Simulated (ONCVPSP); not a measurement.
## LDA (Perdew-Zunger) ONCV dataset for Hg (Z = 80), fully relativistic all-electron reference.

Input for ONCVPSP 4.0.1:

```
# ATOM AND REFERENCE CONFIGURATION
# atsym  z   nc   nv     iexc    psfile
  Hg 80.00   10    5        3      upf
#
#   n    l    f
    1    0    2.00
    2    0    2.00
    2    1    6.00
    3    0    2.00
    3    1    6.00
    3    2   10.00
    4    0    2.00
    4    1    6.00
    4    2   10.00
    4    3   14.00
    5    0    2.00
    5    1    6.00
    5    2   10.00
    6    0    1.50
    6    1    0.50
#
# PSEUDOPOTENTIAL AND OPTIMIZATION
# lmax
    2
#
#   l,   rc,      ep,       ncon, nbas, qcut
    0    1.25    0.00    4    8    7.90
    1    1.80    0.00    3    7    6.50
    2    1.30    0.00    3    7    6.30
#
# LOCAL POTENTIAL
# lloc, lpopt,  rc(5),   dvloc0
    4    5    1.25    3.00
#
# VANDERBILT-KLEINMAN-BYLANDER PROJECTORs
# l, nproj, debl
    0    2    1.30
    1    2    2.60
    2    2    1.90
#
# MODEL CORE CHARGE
# icmod, fcfact, rcfact
    0    0.00    0.00
#
# LOG DERIVATIVE ANALYSIS
# epsh1, epsh2, depsh
   -6.00    5.00    0.04
#
# OUTPUT GRID
# rlmax, drl
    6.00    0.01
#
# TEST CONFIGURATIONS
# ncnf
    4
# nvcnf
#   n    l    f
    5
    5    0    2.00
    5    1    6.00
    5    2   10.00
    6    0    2.00
    6    1    0.00
#
    5
    5    0    2.00
    5    1    6.00
    5    2   10.00
    6    0    1.00
    6    1    0.00
#
    5
    5    0    2.00
    5    1    6.00
    5    2   10.00
    6    0    0.00
    6    1    0.00
#
    5
    5    0    2.00
    5    1    6.00
    5    2    9.00
    6    0    2.00
    6    1    0.00
#
```

Command:

```bash
oncvpspr.x < Hg.dat > Hg.out
```

Resulting log (shortened: citation, most of the input echo, consistency checks and plot data are left out):

```
ONCVPSP  (Optimized Norm-Conservinng Vanderbilt PSeudopotential)
relativistic version 4.0.1

#   n    l    f        energy (Ha)
    1    0    2.00    -3.0495804D+03
    2    0    2.00    -5.4012274D+02
    2    1    6.00    -4.4678453D+02    -5.1829892D+02
    3    0    2.00    -1.2817742D+02
    3    1    6.00    -1.0250505D+02    -1.1834235D+02
    3    2   10.00    -8.2799119D+01    -8.6194581D+01
    4    0    2.00    -2.8188148D+01
    4    1    6.00    -2.0141929D+01    -2.3975449D+01
    4    2   10.00    -1.2536126D+01    -1.3250726D+01
    4    3   14.00    -3.5029810D+00    -3.6572149D+00
    5    0    2.00    -4.3876315D+00
    5    1    6.00    -2.3129359D+00    -2.9921910D+00
    5    2   10.00    -3.8409147D-01    -4.5250286D-01
    6    0    1.50    -2.9256208D-01
    6    1    0.50    -5.9321245D-02    -8.8266875D-02

Reference configufation results
  iterations    27
  all-electron total energy (Ha)   -1.96512591D+04

Begin loop to  construct optimized pseudo wave functions
and semi-local pseudopoentials for all angular momenta

Calculating optimized projector #   1

 for l=   0

    Fraction of norm inside rc  0.883177
    Optimizing pswf for qcut=   7.92 a_B^-1,  ecut=  31.33 Ha
    Residual kinetic energy error=  6.69D-04 Ha

    Energy error per electron        Cutoff
         Ha          eV             Ha
         0.01000     0.27211       24.38
         0.00100     0.02721       30.39
         0.00010     0.00272       99.46
         0.00001     0.00027      123.57

Calculating optimized projector #   2

 for l=   0

    Fraction of norm inside rc  0.044550
    Optimizing pswf for qcut=   7.92 a_B^-1,  ecut=  31.33 Ha
    Residual kinetic energy error=  2.73D-04 Ha

    Energy error per electron        Cutoff
         Ha          eV             Ha
         0.01000     0.27211       20.90
         0.00100     0.02721       27.89
         0.00010     0.00272       43.20
         0.00001     0.00027      107.50

Calculating optimized projector #   1

 for l=   1

    Fraction of norm inside rc  0.960890
    Optimizing pswf for qcut=   6.49 a_B^-1,  ecut=  21.08 Ha
    Residual kinetic energy error=  3.11D-06 Ha

    Energy error per electron        Cutoff
         Ha          eV             Ha
         0.01000     0.27211       12.45
         0.00100     0.02721       15.55
         0.00010     0.00272       17.97
         0.00001     0.00027       20.00

Calculating optimized projector #   2

 for l=   1

    Fraction of norm inside rc  0.029259
    Optimizing pswf for qcut=   6.49 a_B^-1,  ecut=  21.08 Ha
    Residual kinetic energy error=  6.15D-07 Ha

    Energy error per electron        Cutoff
         Ha          eV             Ha
         0.01000     0.27211        8.09
         0.00100     0.02721       11.86
         0.00010     0.00272       14.92
         0.00001     0.00027       17.29

Calculating optimized projector #   1

 for l=   1

    Fraction of norm inside rc  0.981846
    Optimizing pswf for qcut=   6.49 a_B^-1,  ecut=  21.08 Ha
    Residual kinetic energy error=  2.27D-05 Ha

    Energy error per electron        Cutoff
         Ha          eV             Ha
         0.01000     0.27211       13.97
         0.00100     0.02721       17.02
         0.00010     0.00272       19.48
         0.00001     0.00027       29.41

Calculating optimized projector #   2

 for l=   1

    Fraction of norm inside rc  0.056795
    Optimizing pswf for qcut=   6.49 a_B^-1,  ecut=  21.08 Ha
    Residual kinetic energy error=  4.04D-06 Ha

    Energy error per electron        Cutoff
         Ha          eV             Ha
         0.01000     0.27211       10.54
         0.00100     0.02721       14.49
         0.00010     0.00272       17.67
         0.00001     0.00027       20.09

   Wellstate for l =  2  n =  6 kap= -3
     eigenvalue =   1.5159
     asymptotic potential =   2.0159
     half-point radius =  2.6833

Calculating optimized projector #   1

 for l=   2

    Fraction of norm inside rc  0.421877
    Optimizing pswf for qcut=   6.32 a_B^-1,  ecut=  19.94 Ha
    Residual kinetic energy error=  1.40D-03 Ha

    Energy error per electron        Cutoff
         Ha          eV             Ha
         0.01000     0.27211       16.16
         0.00100     0.02721       20.62
         0.00010     0.00272       39.40
         0.00001     0.00027       99.33

Calculating optimized projector #   2

 for l=   2

    Fraction of norm inside rc  0.144093
    Optimizing pswf for qcut=   6.32 a_B^-1,  ecut=  19.94 Ha
    Residual kinetic energy error=  1.69D-03 Ha

    Energy error per electron        Cutoff
         Ha          eV             Ha
         0.01000     0.27211       16.31
         0.00100     0.02721       20.88
         0.00010     0.00272       33.98
         0.00001     0.00027       62.32

   Wellstate for l =  2  n =  6 kap=  2
     eigenvalue =   1.4475

Calculating optimized projector #   1

 for l=   2

    Fraction of norm inside rc  0.463077
    Optimizing pswf for qcut=   6.32 a_B^-1,  ecut=  19.94 Ha
    Residual kinetic energy error=  2.56D-03 Ha

    Energy error per electron        Cutoff
         Ha          eV             Ha
         0.01000     0.27211       17.15
         0.00100     0.02721       22.73
         0.00010     0.00272       67.85
         0.00001     0.00027      113.64

Calculating optimized projector #   2

 for l=   2

    Fraction of norm inside rc  0.143220
    Optimizing pswf for qcut=   6.32 a_B^-1,  ecut=  19.94 Ha
    Residual kinetic energy error=  2.74D-03 Ha

    Energy error per electron        Cutoff
         Ha          eV             Ha
         0.01000     0.27211       17.17
         0.00100     0.02721       21.99
         0.00010     0.00272       38.98
         0.00001     0.00027      104.52

Construct Vanderbilt / Kleinmman-Bylander projectors

B matrix Hermiticity error, ll=  0  kap= -1
   1   2    8.2926D-04

  Orthonormal projector coefficients  1.2905E+01 -4.6390E-01

B matrix Hermiticity error, ll=  1  kap= -2
   1   2    2.0198D-04

  Orthonormal projector coefficients  4.4390E+00  4.4172E-01

B matrix Hermiticity error, ll=  1  kap=  1
   1   2    3.4213D-04

  Orthonormal projector coefficients  3.9632E+00 -1.5462E-01

B matrix Hermiticity error, ll=  2  kap= -3
   1   2    3.3396D-04

  Orthonormal projector coefficients  2.9210E+00  2.8881E-01

B matrix Hermiticity error, ll=  2  kap=  2
   1   2    3.5969D-04

  Orthonormal projector coefficients  3.1097E+00  1.3720E+00

 Orthonormal scalar projector coefficients, l =  1
  4.2259E+00  2.9577E-01  3.6424E-02 -3.4677E-02

 Orthonormal spin-orbit projector coefficients, l =  1
  9.0302E-01 -4.9430E-01  2.4932E-01  5.6743E-02

 Orthonormal scalar projector coefficients, l =  2
  2.9714E+00  6.8132E-01  5.0833E-02  1.4983E-02

 Orthonormal spin-orbit projector coefficients, l =  2
 -4.9794E-01 -2.2189E-01  1.7577E-01  3.5287E-02

Pseudoatom total energy -154.857433

Diagnostic tests using Vanderbilt-Kleinman-Bylander pseudopotentials
  relativistic with J = L +/- 1/2 projectors

   l  kap   rcore       rmatch      e in        delta e    norm test   slope test

   0  -1   1.2541765   1.2922560  -4.3876315  -0.0000249   1.0003702   1.0003717
   0  -1   1.2541765   1.2922560  -0.2925621   0.0000133   1.0000794   1.0000822

   1  -2   1.8064897   1.8613386  -2.3129359   0.0000008   1.0002046   1.0002007
   1   1   1.8064897   1.8613386  -2.9921910  -0.0000148   1.0002814   1.0002592
   1  -2   1.8064897   1.8613386  -0.0593212   0.0000030   1.0000637   1.0000269
   1   1   1.8064897   1.8613386  -0.0882669   0.0000071   1.0000618   1.0000364

   2  -3   1.3000096   1.3394807  -0.3840915  -0.0000217   1.0001195   1.0001746
   2   2   1.3000096   1.3394807  -0.4525029   0.0000176   1.0001442   1.0000244
   2  -3   1.3000096   1.3394807   1.5159085   0.0000339   1.0004086   1.0004086
   2   2   1.3000096   1.3394807   1.4830360   0.0000366   1.0003815   1.0003815

Diagnostic tests using Vanderbilt-Kleinman-Bylander pseudopotentials
  relativistic with scalar and spin-orbit non-local projectors

   l  kap   rcore       rmatch      e in        delta e    norm test   slope test

   0  -1   1.2541765   1.2922560  -4.3876315  -0.0000249   1.0003702   1.0003717
   0  -1   1.2541765   1.2922560  -0.2925621   0.0000133   1.0000794   1.0000822

   1  -2   1.8064897   1.8613386  -2.3129359   0.0000008   1.0002046   1.0002007
   1   1   1.8064897   1.8613386  -2.9921910  -0.0000148   1.0002814   1.0002592
   1  -2   1.8064897   1.8613386  -0.0593212   0.0000030   1.0000637   1.0000269
   1   1   1.8064897   1.8613386  -0.0882669   0.0000071   1.0000618   1.0000364

   2  -3   1.3000096   1.3394807  -0.3840915  -0.0000217   1.0001195   1.0001746
   2   2   1.3000096   1.3394807  -0.4525029   0.0000176   1.0001442   1.0000244
   2  -3   1.3000096   1.3394807   1.5159085   0.0000339   1.0004086   1.0004086
   2   2   1.3000096   1.3394807   1.4830360   0.0000366   1.0003815   1.0003815

Ghost test for J = L + 1/2

 Testing for bound ghosts
   n   l    E NL Schr. Eq   E Basis Diag.   E Cutoff

   1   0       -4.387656       -4.387653    167.69
   2   0       -0.292549       -0.150346    167.69

   2   1       -2.312935       -2.312930     69.12
   3   1       -0.059318        0.027415     69.12

   3   2       -0.384113       -0.372401    152.33

 Testing for highly-localized positive-energy ghosts
       l    <radius>/rc     E Basis Diag.   E Cutoff

       0        0.973157       11.586237    167.69  WARNING - GHOST(+)

Ghost test for J = L - 1/2

 Testing for bound ghosts
   n   l    E NL Schr. Eq   E Basis Diag.   E Cutoff

   1   0       -4.387656       -4.387653    167.69
   2   0       -0.292549       -0.150346    167.69

   2   1       -2.992206       -2.992191     69.12
   3   1       -0.088260       -0.030766     69.12

   3   2       -0.452485       -0.443866    152.33

 Testing for highly-localized positive-energy ghosts
       l    <radius>/rc     E Basis Diag.   E Cutoff

       0        0.973157       11.586237    167.69  WARNING - GHOST(+)

Test configuration 0

   n   l kap    f        eae           eps        diff
   1   0  -1  2.0000-3049.58044641
   2   0  -1  2.0000 -540.12273520
   2   1  -2  4.0000 -446.78453140
   2   1   1  2.0000 -518.29891991
   3   0  -1  2.0000 -128.17741641
   3   1  -2  4.0000 -102.50505418
   3   1   1  2.0000 -118.34234980
   3   2  -3  6.0000  -82.79911865
   3   2   2  4.0000  -86.19458082
   4   0  -1  2.0000  -28.18814813
   4   1  -2  4.0000  -20.14192855
   4   1   1  2.0000  -23.97544858
   4   2  -3  6.0000  -12.53612557
   4   2   2  4.0000  -13.25072586
   4   3  -4  8.0000   -3.50298104
   4   3   3  6.0000   -3.65721491
   5   0  -1  2.0000   -4.38763147   -4.38765642   -2.49E-05
   5   1  -2  4.0000   -2.31293592   -2.31293512    8.05E-07
   5   1   1  2.0000   -2.99219103   -2.99220581   -1.48E-05
   5   2  -3  6.0000   -0.38409147   -0.38411315   -2.17E-05
   5   2   2  4.0000   -0.45250286   -0.45248531    1.76E-05
   6   0  -1  1.5000   -0.29256208   -0.29254879    1.33E-05
   6   1  -2  0.3333   -0.05932125   -0.05931826    2.98E-06
   6   1   1  0.1667   -0.08826687   -0.08825973    7.15E-06

    Total energies and differences
      AE_ref= -1.96512591E+04  AE_tst= -1.96512591E+04  dif=  0.00E+00
      PS_ref= -1.54857433E+02  PS_tst= -1.54857433E+02  dif= -4.26E-13
      PSP excitation error=  4.26E-13

Test configuration 1

   n   l kap    f        eae           eps        diff
   1   0  -1  2.0000-3049.53841171
   2   0  -1  2.0000 -540.08163285
   2   1  -2  4.0000 -446.74344851
   2   1   1  2.0000 -518.25777482
   3   0  -1  2.0000 -128.13608785
   3   1  -2  4.0000 -102.46372514
   3   1   1  2.0000 -118.30103638
   3   2  -3  6.0000  -82.75787035
   3   2   2  4.0000  -86.15334328
   4   0  -1  2.0000  -28.14668119
   4   1  -2  4.0000  -20.10046156
   4   1   1  2.0000  -23.93398710
   4   2  -3  6.0000  -12.49468111
   4   2   2  4.0000  -13.20928204
   4   3  -4  8.0000   -3.46151874
   4   3   3  6.0000   -3.61575453
   5   0  -1  2.0000   -4.34591159   -4.34583998    7.16E-05
   5   1  -2  4.0000   -2.27099761   -2.27098299    1.46E-05
   5   1   1  2.0000   -2.95035975   -2.95029100    6.87E-05
   5   2  -3  6.0000   -0.34413546   -0.34416584   -3.04E-05
   5   2   2  4.0000   -0.41209949   -0.41208701    1.25E-05
   6   0  -1  2.0000   -0.26257575   -0.26256017    1.56E-05
   6   1  -2  0.0000   -0.03752687   -0.03752687    0.00E+00
   6   1   1  0.0000   -0.06442852   -0.06442852    0.00E+00

    Total energies and differences
      AE_ref= -1.96512591E+04  AE_tst= -1.96513689E+04  dif= -1.10E-01
      PS_ref= -1.54857433E+02  PS_tst= -1.54967155E+02  dif= -1.10E-01
      PSP excitation error= -2.62E-06

Test configuration 2

   n   l kap    f        eae           eps        diff
   1   0  -1  2.0000-3049.87507105
   2   0  -1  2.0000 -540.41521188
   2   1  -2  4.0000 -447.07703890
   2   1   1  2.0000 -518.59161436
   3   0  -1  2.0000 -128.47013578
   3   1  -2  4.0000 -102.79778313
   3   1   1  2.0000 -118.63506362
   3   2  -3  6.0000  -83.09167922
   3   2   2  4.0000  -86.48712603
   4   0  -1  2.0000  -28.48106970
   4   1  -2  4.0000  -20.43485554
   4   1   1  2.0000  -24.26836535
   4   2  -3  6.0000  -12.82900776
   4   2   2  4.0000  -13.54360676
   4   3  -4  8.0000   -3.79589803
   4   3   3  6.0000   -3.95012742
   5   0  -1  2.0000   -4.68116221   -4.68156433   -4.02E-04
   5   1  -2  4.0000   -2.60725306   -2.60740444   -1.51E-04
   5   1   1  2.0000   -3.28607692   -3.28641598   -3.39E-04
   5   2  -3  6.0000   -0.67502677   -0.67503636   -9.60E-06
   5   2   2  4.0000   -0.74438884   -0.74437190    1.69E-05
   6   0  -1  1.0000   -0.55546832   -0.55545919    9.13E-06
   6   1  -2  0.0000   -0.27029324   -0.27029324    0.00E+00
   6   1   1  0.0000   -0.31764910   -0.31764910    0.00E+00

    Total energies and differences
      AE_ref= -1.96512591E+04  AE_tst= -1.96509625E+04  dif=  2.97E-01
      PS_ref= -1.54857433E+02  PS_tst= -1.54560763E+02  dif=  2.97E-01
      PSP excitation error=  8.53E-06

Test configuration 3

psatom_r: WARNING lschvkbb convergence error n,l,kap,iter=   3   1  -2

ea(ii),et,emin,emax -7.006803E-02 -7.707483E-02 -7.707483E-02 -7.707483E-02
run_config_r: WARNING for fully non-local PS atom,
 WARNING no output for configuration 4

Test configuration 4

   n   l kap    f        eae           eps        diff
   1   0  -1  2.0000-3050.00894141
   2   0  -1  2.0000 -540.55555585
   2   1  -2  4.0000 -447.21735064
   2   1   1  2.0000 -518.73143173
   3   0  -1  2.0000 -128.60840889
   3   1  -2  4.0000 -102.93600418
   3   1   1  2.0000 -118.77343980
   3   2  -3  6.0000  -83.23060252
   3   2   2  4.0000  -86.62614267
   4   0  -1  2.0000  -28.61798383
   4   1  -2  4.0000  -20.57165276
   4   1   1  2.0000  -24.40529542
   4   2  -3  6.0000  -12.96587270
   4   2   2  4.0000  -13.68051745
   4   3  -4  8.0000   -3.93222699
   4   3   3  6.0000   -4.08651781
   5   0  -1  2.0000   -4.81020715   -4.80959704    6.10E-04
   5   1  -2  4.0000   -2.72673241   -2.72676573   -3.33E-05
   5   1   1  2.0000   -3.41129547   -3.41071777    5.78E-04
   5   2  -3  5.4000   -0.76778537   -0.76779470   -9.33E-06
   5   2   2  3.6000   -0.84075653   -0.84069544    6.11E-05
   6   0  -1  2.0000   -0.59814329   -0.59810411    3.92E-05
   6   1  -2  0.0000   -0.29399615   -0.29399615    0.00E+00
   6   1   1  0.0000   -0.34680095   -0.34680095    0.00E+00

    Total energies and differences
      AE_ref= -1.96512591E+04  AE_tst= -1.96507898E+04  dif=  4.69E-01
      PS_ref= -1.54857433E+02  PS_tst= -1.54388054E+02  dif=  4.69E-01
      PSP excitation error= -6.78E-06
```

The run took about 7.2 s on one core of a shared server CPU.
